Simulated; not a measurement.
Intended: CH2 (SMILES [CH2]), singlet, geometry from GFN2-xTB, MP2/6-31G** in the program.

Here is a job for the program.
Input:
```yaml
crystal:
  periodic: [false, false, false]
  atoms:
    - {symbol: C, position_ang: [0.00106484, 0.16389984, 0.01623868]}
    - {symbol: H, position_ang: [-0.88481843, -0.48695954, -0.03874538]}
    - {symbol: H, position_ang: [0.87842936, -0.49643949, -0.05868670]}
basis:
  gaussian:
    orbitals: 6-31G__.json
total_charge: 1
correlation: {method: mp2}
```
The basis file holds 6-31G** in the JSON format of the Basis Set Exchange.

The log (banner, timings and long lists left out):

```
Functional definition: HF
250 factors; integrals over basis functions are off by at most 5.8e-4 eV
mean field evaluation 1: about -1048.5987 eV, gradient 8.5e0 eV
mean field evaluation 2: about -1048.6007 eV, gradient 8.5e0 eV
mean field evaluation 4: about -1049.0120 eV, gradient 3.1e-1 eV
mean field evaluation 8: about -1049.0129 eV, gradient 1.4e-4 eV
mean field -1049.01290881 eV, -38.5505133522 hartree, gradient 7.9e-7 eV, S^2 0.750000; 0 other end points of the search recorded, 0 dependent functions left out
mean field evaluation 16: about -1049.0562 eV, gradient 2.5e-1 eV
1 core orbitals not correlated
reference -1049.01290881 eV, -38.5505133522 hartree; 3, 2 occupied and 21, 22 virtual orbitals, 250 factors
second order -2.17281252 eV of doubles, -0.03122447 eV of singles
Total energy: -1051.21694580 eV, -38.6315102178 hartree
```

Question: Why isn't this the intended calculation, and what should change?

Answer: The charge was typed as 1. The run ends without an error, but with the wrong result: -38.63151 Eh against -38.98655 Eh for the correct input (222.8 kcal/mol). Signs: <S^2> 0.75 in place of 0.00. Mend: total_charge 0.
```diff
     orbitals: 6-31G__.json
-total_charge: 1
+magnetization: {spin_polarized: false}
 correlation: {method: mp2}
```
